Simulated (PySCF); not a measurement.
BaF, charge +1, triplet, at a GFN2-xTB geometry of the parent state (such geometries of metal compounds can be far from the true shape) (a state made from the parent by changing its charge; the spin is typed, not shown lowest) (core potentials on Ba); PySCF with CAMB3LYP/def2-SV(P).

PySCF was given this input:
```python
from pyscf import gto, scf, dft

mol = gto.M(
    atom='''
Ba   -0.000000   -0.000000   -0.274013
F     0.000000    0.000000    1.704968
''',
    basis='def2-sv(p)',
    ecp={'Ba': 'def2-sv(p)'},
    charge=1,
    spin=2,
    verbose=4,
)

mf = dft.UKS(mol)
mf.xc = 'camb3lyp'
mf.kernel()
```

It wrote (shortened):

```
PySCF version 2.14.0

[INPUT] verbose = 4
[INPUT] num. atoms = 2
[INPUT] num. electrons = 18
[INPUT] charge = 1
[INPUT] spin (= nelec alpha-beta = 2S) = 2
[INPUT] symmetry False subgroup None
[INPUT] Mole.unit = angstrom
[INPUT] Symbol           X                Y                Z      unit          X                Y                Z       unit  Magmom
[INPUT]  1 Ba     0.000000000000   0.000000000000  -0.274013000000 AA    0.000000000000   0.000000000000  -0.517809524570 Bohr   0.0
[INPUT]  2 F      0.000000000000   0.000000000000   1.704968000000 AA    0.000000000000   0.000000000000   3.221922571147 Bohr   0.0

nuclear repulsion = 24.0658950150608
number of shells = 16
number of NR pGTOs = 101
number of NR cGTOs = 44
basis = def2-sv(p)
ecp = {'Ba': 'def2-sv(p)'}

******** <class 'pyscf.dft.uks.UKS'> ********
method = UKS
initial guess = minao
damping factor = 0
level_shift factor = 0
DIIS = <class 'pyscf.scf.diis.CDIIS'>
diis_start_cycle = 1
diis_space = 8
diis_damp = 0
SCF conv_tol = 1e-09
SCF conv_tol_grad = None
SCF max_cycles = 50
direct_scf = True
direct_scf_tol = 1e-13
number electrons alpha = 10  beta = 8
XC library pyscf.dft.libxc version 7.1.2
    S. Lehtola, C. Steigemann, M. J. T. Oliveira, and M. A. L. Marques,  SoftwareX 7, 1–5 (2018)
XC functionals = camb3lyp
    T. Yanai, D. P. Tew, and N. C. Handy,  Chem. Phys. Lett. 393, 51 (2004)
radial grids:
    Treutler-Ahlrichs [JCP 102, 346 (1995); DOI:10.1063/1.469408] (M4) radial grids

becke partition: Becke, JCP 88, 2547 (1988); DOI:10.1063/1.454033
pruning grids: <function nwchem_prune>
grids dens level: 3
symmetrized grids: False
atomic radii adjust function: <function treutler_atomic_radii_adjust>
small_rho_cutoff = 0
Set gradient conv threshold to 3.16228e-05
tot grids = 38192
init E= -115.082983232954

cycle= 1 E= -124.747190666469  delta_E= -9.66  |g|= 0.131  |ddm|= 1.93

cycle= 2 E= -124.756515058903  delta_E= -0.00932  |g|= 0.0457  |ddm|= 0.362

cycle= 3 E= -124.757591021768  delta_E= -0.00108  |g|= 0.0316  |ddm|= 0.121

cycle= 4 E= -124.758129687228  delta_E= -0.000539  |g|= 0.00714  |ddm|= 0.0547

cycle= 5 E= -124.758237255476  delta_E= -0.000108  |g|= 0.00206  |ddm|= 0.0392

cycle= 6 E= -124.758268374624  delta_E= -3.11e-05  |g|= 0.000949  |ddm|= 0.0272

cycle= 7 E= -124.758277371423  delta_E= -9e-06  |g|= 0.000246  |ddm|= 0.0211

cycle= 8 E= -124.758277846793  delta_E= -4.75e-07  |g|= 8.13e-05  |ddm|= 0.00467

cycle= 9 E= -124.75827787178  delta_E= -2.5e-08  |g|= 1.45e-05  |ddm|= 0.00109

cycle= 10 E= -124.758277872249  delta_E= -4.69e-10  |g|= 3e-06  |ddm|= 0.000126

Extra cycle  E= -124.758277872285  delta_E= -3.56e-11  |g|= 1.74e-06  |ddm|= 2.39e-05
converged SCF energy = -124.758277872285  <S^2> = 2.0022502  2S+1 = 3.0014998
```
